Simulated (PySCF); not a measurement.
Several orderings of computed values.

Species are written as SMILES; each is one conformer at its optimised geometry, gas phase, non-relativistic unless stated; the electronic structure was computed with PySCF and density fitting.

Dipoles, sizes and rotational constants follow the conformer. The torsions of the flexible species, by atom-mapped SMILES:
- `[N:1]#[C:2][SiH2:3][n:4]1[cH:5][cH:6][cH:7][cH:8]1`: C2–Si3–N4–C5 84°
- `[CH3:1][C:2]#[C:3]/[CH:4]=[N:5]/[SiH2:6][C:7]#[N:8]`: C4–N5–Si6–C7 -117°
- `[CH3:1][C:2]([CH3:3])([CH3:4])[B:5]([OH:6])[OH:7]`: C1–C2–B5–O6 -124°, H–O6–B5–C2 0°, H–O7–B5–C2 180°
- `[CH2:1]=[CH:2][C@@H:3]([F:4])[C:5]1=[CH:6][CH2:7][C@H:8]1[F:9]`: C1–C2–C3–F4 141°, C2–C3–C5–C6 -99°
- `[O:1]=[CH:2][O:3][CH2:4][SiH:5]1[CH2:6][O:7][CH2:8]1`: O1–C2–O3–C4 -1°, C2–O3–C4–Si5 8°, O3–C4–Si5–C6 -171°
- `[CH2:1]=[CH:2][C:3](=[CH2:4])[CH:5]([CH3:6])[CH3:7]`: C1–C2–C3–C4 178°, C2–C3–C5–C6 -155°
- `[CH2:1]=[C:2]([CH3:3])[C@:4]1([CH2:5][F:6])[CH:7]=[C:8]1[F:9]`: C1–C2–C4–C5 -3°, C2–C4–C5–F6 -178°

Question: Rank by lowest singlet excitation, lowest first (TDDFT B3LYP/def2-SVPD at PBE0-D3(BJ)/def2-SVP geometries).
A. `n1([SiH2]C#N)cccc1`
B. `CC[Si](CC)(NC)NC`
C. `CC#C/C=N/[SiH2]C#N`
D. `C[NH](C)->[Al]([F])([F])[F]`
E. `CC(C)(B(O)O)C`

Answer: C (3.80 eV), A (4.36 eV), B (5.46 eV), E (6.92 eV), D (8.01 eV).

Question: By how much do the two ends of that ranking differ?

Answer: By 4.21 eV, between `C[NH](C)->[Al]([F])([F])[F]` and `CC#C/C=N/[SiH2]C#N`.

Question: Rank by electronic spatial extent ⟨r²⟩ about the centre of nuclear charge, lowest first (wB97X-D/def2-SVPD at GFN2-xTB geometries).
A. `C=CC(=C)C(C)C`
B. `O=COC[SiH]1COC1`
C. `C=C[C@@H](F)C1=CC[C@H]1F`
D. `C=C(C)[C@]1(CF)C=C1F`

Answer: A (871 bohr²), B (1187 bohr²), D (1200 bohr²), C (1229 bohr²).

Question: Rank by HOMO energy, highest first (B3LYP/def2-SVPD at PBE0-D3(BJ)/def2-SVP geometries).
A. `N#C[SiH2]n1cccc1`
B. `C(#CC)/C=N/[SiH2]C#N`
C. `C[NH](C)->[Al]([F])([F])[F]`
D. `N([Si](NC)(CC)CC)C`
E. `CC(C)(B(O)O)C`

Answer: D (-6.08 eV), A (-6.46 eV), B (-7.61 eV), E (-7.97 eV), C (-9.62 eV).

Question: Rank by dipole moment, lowest first (wB97X-D/def2-SVPD at GFN2-xTB geometries).
A. `C=CC(=C)C(C)C`
B. `C=C(C)[C@]1(CF)C=C1F`
C. `C=C[C@@H](F)C1=CC[C@H]1F`
D. `O=COC[SiH]1COC1`

Answer: A (0.30 D), C (1.01 D), B (2.10 D), D (4.28 D).

Question: By how much do the two ends of that ranking differ?

Answer: By 3.98 D, between `O=COC[SiH]1COC1` and `C=CC(=C)C(C)C`.

Question: Rank by HOMO–LUMO gap, highest first (B3LYP/def2-SVPD at PBE0-D3(BJ)/def2-SVP geometries).
A. `N#C[SiH2]n1cccc1`
B. `C[NH](C)->[Al]([F])([F])[F]`
C. `CC(C)(C)B(O)O`
D. `CC[Si](CC)(NC)NC`
E. `N#CC1=CN([SiH3])C=C1`
F. `C(#C/C=N/[SiH2]C#N)C`

Answer: B (9.02 eV), C (7.76 eV), D (6.34 eV), E (5.99 eV), F (5.26 eV), A (5.14 eV).

Question: By how much do the two ends of that ranking differ?

Answer: By 3.88 eV, between `C[NH](C)->[Al]([F])([F])[F]` and `N#C[SiH2]n1cccc1`.

Question: Rank by vertical ionisation energy, lowest first (ΔSCF B3LYP/def2-SVPD at PBE0-D3(BJ)/def2-SVP geometries).
A. `C[NH](C)->[Al]([F])([F])[F]`
B. `CC(C)(C)B(O)O`
C. `CC#C/C=N/[SiH2]C#N`
D. `[SiH3]n1ccc(C#N)c1`
E. `C(#N)[SiH2]n1cccc1`

Answer: E (8.63 eV), D (8.84 eV), C (9.61 eV), B (10.13 eV), A (11.88 eV).

Wall time of the runs: TDDFT wB97X-D/def2-SVPD (4 runs, 16 to 19 atoms), 45 s to 2.4 min each; TDDFT B3LYP/def2-SVPD (6 runs, 14 to 27 atoms), 3.9 to 6.2 min each. They ran on one thread of various Arm Neoverse and Intel Xeon processors (where recorded). This isn't a like-for-like benchmark. Some hosts were shared, so the times are rough.
